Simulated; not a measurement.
Reactions of C3H9InOS, SMILES `C[CH](C)[In]([OH])[SH]`.

Computed with an electronic-structure code on PBE0-D4/def2-TZVP structures; ΔE is electronic, products minus reactants. CCSD(T)/CBS adds triple-zeta CCSD(T) − MP2 to the extrapolated MP2 energy (def2 sets, frozen cores). This one scheme is used for every species. DFT in def2-TZVPP. def2 core potentials past Kr. For Br, Ga, In, Sn, W outer-core shells are correlated without core-valence functions, which leaves a few kJ/mol of doubt a bond. Scalar relativity is left out up to krypton. Each species was taken in one conformer, which may not be the lowest.

| reaction | ωB97X-V (kJ/mol) | PBE-D4 (kJ/mol) | CCSD/CBS(def2) (kJ/mol) | B2PLYP (kJ/mol) |
| --- | --- | --- | --- | --- |
| `C[CH](C)[In]([OH])[SH]` + `C[CH](C)[Ga]([OH])[SH]` → `CC(C)[O][Ga]([SH])[CH](C)C` + `[OH][InH][SH]` | 32 | 42 | 48 | 43 |
| `C[CH](C)[In]([OH])[SH]` + `[CH3][SnH]([OH])[SH]` → `C[O][SnH]([CH3])[SH]` + `C[CH2][In]([OH])[SH]` | 48 | 51 | 54 | 50 |
| `C[CH](C)[In]([OH])[SH]` + H₂O → `[OH][In]([OH])[SH]` + `CCC` | -57 | -47 | -48 | -59 |
| `C[CH](C)[In]([OH])[SH]` + `[NH2][W]([OH])(=[S])=[S]` → `C[O][W]([NH2])(=[S])=[S]` + `C[CH2][In]([OH])[SH]` | 33 | 35 | 40 | 30 |
| `C[CH](C)[In]([OH])[SH]` + H–F → `[OH][In]([F])[SH]` + `CCC` | -94 | -81 | -80 | -93 |
| `C[CH](C)[In]([OH])[SH]` + `C[O][InH2]` → `CC[O][InH2]` + `C[CH2][In]([OH])[SH]` | -16 | -14 | -15 | -15 |
| `C[CH](C)[In]([OH])[SH]` + HBr → `[OH][In]([SH])[Br]` + `CCC` | -165 | -153 | -162 | -166 |
| `C[CH](C)[In]([OH])[SH]` + `[OH][AlH2]` → `CC(C)[O][AlH2]` + `[OH][InH][SH]` | 32 | 43 | 48 | 42 |
| `C[CH](C)[In]([OH])[SH]` + `C=C(C)[SiH3]` → `C=C([SiH3])CC` + `C[CH2][In]([OH])[SH]` | -5 | -2 | -3 | -4 |

Question: Give the CCSD(T)/CBS values in the same order. (An estimate is asked.)

Answer: the program gave: 50, 56, -45, 40, -75, -14, -157, 52, -2 kJ/mol.

Largest T1 diagnostic: 0.022, for `[NH2][W]([OH])(=[S])=[S]`.

Wall times of runs on species here (2 to 24 atoms): PBE-D4/def2-TZVPP single point (22 runs), 0.2 to 12 s each on 2 to 8 threads, plus one NVIDIA H100 GPU for 5 of the runs; PBE0-D4/def2-TZVP vibrational analysis (14 runs), 0.8 s to 5.3 min each on 2 to 8 threads. They ran on various AMD EPYC, Arm Neoverse and Intel Xeon processors (where recorded). Some hosts and some GPUs were shared, so the times are rough. The program was a development build.
